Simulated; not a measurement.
The terbium ion Tb55+, 10 electrons, occupied as [Ne]. All-electron calculation, non-relativistic Kohn-Sham, SCAN, spin-polarised, spherical densities, point nucleus; meta-GGA in the generalised Kohn-Sham scheme; relativity is left out, which matters for an element this heavy. Program: a radial shooting solver on a logarithmic mesh with Libxc functionals.

Normalised radial functions P(r) = r R(r), r in bohr:

r,1s,2s
0.002218,1.9970,0.6681
0.002688,2.3470,0.7843
0.003256,2.7407,0.9141
0.003946,3.1755,1.0561
0.004781,3.6445,1.2069
0.005793,4.1353,1.3605
0.007019,4.6275,1.5073
0.008505,5.0920,1.6330
0.01031,5.4905,1.7181
0.01249,5.7765,1.7371
0.01513,5.8992,1.6597
0.01848,5.8030,1.4414
0.02239,5.4628,1.0691
0.02713,4.8768,0.5192
0.03287,4.0839,-0.2009
0.03983,3.1658,-1.0466
0.04826,2.2347,-1.9291
0.05848,1.4094,-2.7157
0.07085,0.7768,-3.2521
0.08585,0.3631,-3.4122
0.104,0.1391,-3.1488
0.126,0.0419,-2.5338
0.1527,0.0095,-1.7474
0.1851,0.0015,-1.0077
0.2242,0.0002,-0.4706
0.2717,0.0000,-0.1709
0.3292,0.0000,-0.0459

1s: eigenvalue -52966 eV, 0 radial nodes, <r> = 0.0233 bohr, 90 % of the charge inside 0.0414 bohr. 2s: eigenvalue -11791.1 eV, 1 radial node at r = 0.0313 bohr, <r> = 0.0973 bohr, 90 % of the charge inside 0.149 bohr.

The run behind this took 0.08 s of wall time on one thread of Arm Neoverse N1. The host was shared with other jobs.
